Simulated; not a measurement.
Results of a calculation; reference values are marked as such.
Ds, 110 electrons, occupied as [Rn] 5f14 6d9 7s1 (a chosen configuration; the ground configuration is not known). Level of theory: Dirac Kohn-Sham, XLYP, spin-unpolarised, spherical densities, point nucleus; open shells fill j = l - 1/2 first (a radial shooting solver on a logarithmic mesh with Libxc functionals).

Normalised radial functions P(r) = r R(r) (large component), r in bohr:

```
   r/bohr * 7s1/2, o 6d3/2 (the largest magnitude, 0.815, reaches the edge; | marks zero, & curves that meet)
 0.002559                             o *
 0.003496                             o *
 0.004776                             o *
 0.006524                             o*
 0.008985                             o*
  0.01227                            *|o
  0.01677                           * |o
  0.02291                          *  | o
   0.0313                          *  |  o
  0.04276                            *|    o
  0.05841                             | *    o
   0.0798                             |   * o
    0.109                             | &
   0.1501                        o*   |
   0.2051                    o   *    |
   0.2802                          o  | *
   0.3828                             |       *o
    0.523                             *            o
   0.7145                   *         o
   0.9761            o        *       |
    1.333  o                          |       *
    1.822    o                        |                    *
    2.509             o               |                      *
    3.427                     o       |               *
    4.682                          o  |      *
    6.397                            o| *
    8.739                             &
```

7s1/2: eigenvalue -8.068 eV, 6 radial nodes at r = 0.0105, 0.0461, 0.120, 0.260, 0.529, 1.16 bohr, <r> = 2.66 bohr, 90 % of the charge inside 3.94 bohr. 6d3/2: eigenvalue -7.089 eV, 3 radial nodes at r = 0.118, 0.304, 0.721 bohr, <r> = 1.85 bohr, 90 % of the charge inside 2.86 bohr.

Run time: the run behind this took 0.32 s of wall time on one thread of Arm Neoverse N1. The host was shared with other jobs.
